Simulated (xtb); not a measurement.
The aim was a calculation of tin atom (Sn), triplet (GFN-xTB shapes and energies of metal compounds can be far from the true ones), atoms displaced at random by about 0.06 Å a coordinate with GFN2-xTB run with xtb.

Input for xtb:
```
$ xtb mol.xyz --gfn 2 --chrg 0 --uhf 2 --ohess --alpb chcl2 --json

# file mol.xyz
1

Sn    -0.06428531    -0.01409447    -0.03873197
```

What the program printed (banner, timings and long lists left out):

```
   ID    Z sym.   atoms
    1   50 Sn     1

           -------------------------------------------------
          |                Calculation Setup                |
           -------------------------------------------------

########################################################################
[ERROR] Program stopped due to fatal error
-2- Could not setup defaults
-1- solv_model_loadInternalParam: solvent: 'chcl2' is not parametrized
########################################################################
```

### Question
Why isn't this the intended calculation, and what should change?

### Answer
The solvent name is misspelt. The program stops before any SCF cycle: `-1- solv_model_loadInternalParam: solvent: 'chcl2' is not parametrized`. Mend: a solvent from the ALPB list, or none as in the mended run.
```diff
-$ xtb mol.xyz --gfn 2 --chrg 0 --uhf 2 --ohess --alpb chcl2 --json
+$ xtb mol.xyz --gfn 2 --chrg 0 --uhf 2 --ohess --json
```
The mended run converges to -2.01108 Eh.
